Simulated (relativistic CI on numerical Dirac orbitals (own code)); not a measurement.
# Slater and spin-orbit integrals, Ra⁸¹⁺

Method of calculation: Dirac-Coulomb-Breit CI, KLI orbitals optimised for each configuration, a model potential for QED, unscaled Slater integrals (own radial code, finite nucleus).

Slater integrals F^k, G^k are unscaled and averaged over j, outside the closed core 1s2; ζ comes from projecting the Hamiltonian with its Breit term on Σ l·s of the shell.

- 2s2 2p3: F^2(2p,2p) = 1.72e+06, ζ(2p) = 1.7333e+07 cm⁻¹; <r>(2p) = 0.05373, <r^2>(2p) = 0.003553 (bohr units).
- 2s 2p4: F^2(2p,2p) = 1.7188e+06, G^1(2s,2p) = 1.8963e+06, ζ(2p) = 1.7311e+07 cm⁻¹; <r>(2s) = 0.05889, <r^2>(2s) = 0.004163, <r>(2p) = 0.05377, <r^2>(2p) = 0.003558 (bohr units).
- 2p5: ζ(2p) = 1.7288e+07 cm⁻¹; <r>(2p) = 0.05382, <r^2>(2p) = 0.003566 (bohr units).

Averages of the first 10 configurations, taken without configuration mixing, which lowers the lowest level and can move excited configurations by several eV; other configurations of the list can lie among them:

```json
{"Configuration": "2s2 2p3", "Parity": "odd", "States": "20", "Average energy above the lowest level (eV)": "3210.3"}
{"Configuration": "2s 2p4", "Parity": "even", "States": "30", "Average energy above the lowest level (eV)": "5848.0"}
{"Configuration": "2p5", "Parity": "odd", "States": "6", "Average energy above the lowest level (eV)": "8564.2"}
{"Configuration": "2s2 2p2 3s", "Parity": "even", "States": "30", "Average energy above the lowest level (eV)": "16705.3"}
{"Configuration": "2p4 3s", "Parity": "even", "States": "30", "Average energy above the lowest level (eV)": "21979.3"}
{"Configuration": "2s2 2p2 3p", "Parity": "odd", "States": "90", "Average energy above the lowest level (eV)": "17480.8"}
{"Configuration": "2p4 3p", "Parity": "odd", "States": "90", "Average energy above the lowest level (eV)": "22737.9"}
{"Configuration": "2s2 2p2 3d", "Parity": "even", "States": "150", "Average energy above the lowest level (eV)": "18052.4"}
{"Configuration": "2p4 3d", "Parity": "even", "States": "150", "Average energy above the lowest level (eV)": "23310.2"}
{"Configuration": "2s 2p3 3s", "Parity": "odd", "States": "80", "Average energy above the lowest level (eV)": "19302.8"}
```

Run time: the calculation behind this took 0.7 s of wall time on one thread (processor not recorded).
